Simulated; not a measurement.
B₂H₇NSi. Charge 0, multiplicity 1. The bonds changed during the relaxation, so this is another structure than the one it started from.

```xyz
11

B     0.048    1.483    0.116
B    -0.087    0.387   -1.078
Si    0.617   -0.353    0.819
N    -0.666   -0.924   -0.473
H     0.712    2.476    0.087
H    -0.811    1.417    0.986
H     0.534    0.195   -2.084
H     1.750   -1.281    0.537
H     0.063   -0.758    2.134
H    -0.566   -1.800   -0.969
H    -1.594   -0.843   -0.074
```

Problem. List the harmonic frequencies (cm⁻¹, unscaled) at PBE0-D4/def2-TZVP. (Best estimate.)

Solution. Computed: 260, 279, 390, 456, 502, 587, 665, 683, 728, 795, 803, 854, 858, 922, 943, 984, 987, 1122, 1199, 1589, 2193, 2226, 2416, 2606, 2632, 3536, 3624.

Problem. Is this a minimum?

Solution. Yes, all 27 modes are real.

Problem. Give the ideal-gas thermochemistry at 298.15 K and 1 bar (rigid rotor, harmonic oscillator; point group C1, symmetry number 1).

Solution. Zero-point energy 208.4 kJ/mol; H(298) − E = 225.5 kJ/mol; entropy 300.2 J/(mol·K), of which translation 162.0, rotation 103.2, vibration 35.0; G(298) − E = 136.0 kJ/mol.

Problem. And at 400, 500, 600, 800 and 1000 K?

Solution. 
```csv
T (K),H − E (kJ/mol),S (J/mol/K),G − E (kJ/mol)
400,237.0,333.3,103.7
500,250.7,363.7,68.8
600,266.1,391.7,31.0
800,300.8,441.5,-52.4
1000,339.4,484.5,-145.1
```

Wall times of runs on this molecule (11 atoms): PBE0-D4/def2-TZVP relaxation, 37 s; PBE0-D4/def2-TZVP vibrational analysis, 3.1 min. They ran on 2 threads of Arm Neoverse V1. The hosts were shared, so the times are rough. The program was a development build.
